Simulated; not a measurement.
Values are calculated unless marked as measured or tabulated.
The mean radii <r> (bohr) of the occupied orbitals of an atom or ion are listed with their occupations. Level of theory: Dirac Kohn-Sham, PBEsol, spin-unpolarised, spherical densities, finite nucleus; Fermi nuclear charge, rms radius of each element as measured or else 0.836 A^(1/3) + 0.57 fm (a radial shooting solver on a logarithmic mesh with Libxc functionals).

| orbital | occ. | <r> |
|---|---|---|
| 1s1/2 | 2 | 0.01261 |
| 2s1/2 | 2 | 0.05204 |
| 2p1/2 | 2 | 0.04177 |
| 2p3/2 | 4 | 0.05271 |
| 3s1/2 | 2 | 0.1358 |
| 3p1/2 | 2 | 0.1271 |
| 3p3/2 | 4 | 0.1467 |
| 3d3/2 | 4 | 0.1261 |
| 3d5/2 | 6 | 0.1317 |
| 4s1/2 | 2 | 0.2937 |
| 4p1/2 | 2 | 0.2909 |
| 4p3/2 | 4 | 0.3288 |
| 4d3/2 | 4 | 0.3233 |
| 4d5/2 | 6 | 0.3344 |
| 4f5/2 | 6 | 0.3188 |
| 4f7/2 | 8 | 0.3241 |
| 5s1/2 | 2 | 0.6008 |
| 5p1/2 | 2 | 0.6201 |
| 5p3/2 | 4 | 0.6987 |
| 5d3/2 | 4 | 0.7644 |
| 5d5/2 | 6 | 0.7901 |
| 6s1/2 | 2 | 1.236 |
| 6p1/2 | 2 | 1.324 |
| 5f5/2 | 6 | 1.007 |

Name the element and its charge. Open shells, if any, fill j = l - 1/2 first.

Answer. Z = 97, berkelium, charge +9: Bk9+ in [Hg] 5f6 6p2. The 1s radius gives Z: for a bare nucleus <r> = (2 gamma + 1)/(2Z) with gamma = sqrt(1 - (Z/c)^2), 0.01244 bohr for Z = 97, and screening makes it slightly larger (0.01261 here). The occupations add up to 88, and the charge is Z minus that.

The run behind this took 0.13 s of wall time on one thread (processor not recorded).
